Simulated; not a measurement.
Correlation energies of C₅H₈O₂ (`C=CC(=O)OCC`) by basis set

Cartesian coordinates in Å:
```
C -1.062 0.239 3.060
C -0.914 -0.276 1.847
C -0.075 0.406 0.838
O 0.524 1.437 1.005
O -0.065 -0.282 -0.311
C 0.718 0.285 -1.366
C 0.620 -0.631 -2.556
H -0.566 1.168 3.320
H -1.672 -0.246 3.812
H -1.391 -1.201 1.546
H 0.339 1.286 -1.587
H 1.748 0.397 -1.018
H -0.415 -0.734 -2.887
H 1.006 -1.624 -2.318
H 1.206 -0.226 -3.383
```

Total charge 0; spin multiplicity 1. All single points use the PBE0-D4/def2-TZVP geometry. It is one conformer, not always the lowest. Frozen core, restricted reference, the Gaussian-basis code of the program. CBS rows extrapolate triple and quadruple zeta; past MP2 they add the triple-zeta difference.

| basis | HF (Eh) | MP2 corr. | CCSD corr. | (T) | CCSD(T) total |
| --- | --- | --- | --- | --- | --- |
| def2-TZVPP | -343.85893 | -1.28020 | -1.32071 | -0.05765 | -345.23729 |
| def2-QZVPP | -343.87443 | -1.36998 | – | – | – |
| CBS(def2) | -343.87656 | -1.43649 | -1.47701 | as TZ | -345.41122 |

Wall times of runs on this molecule (15 atoms): PBE0-D4/def2-TZVPP single point, 1.8 s; PBE0-D4/def2-TZVP relaxation, 17 s. They ran on one NVIDIA H100 GPU, with 2 threads of AMD EPYC 7R13. The hosts and some GPUs were shared with other jobs. The program was a development build.
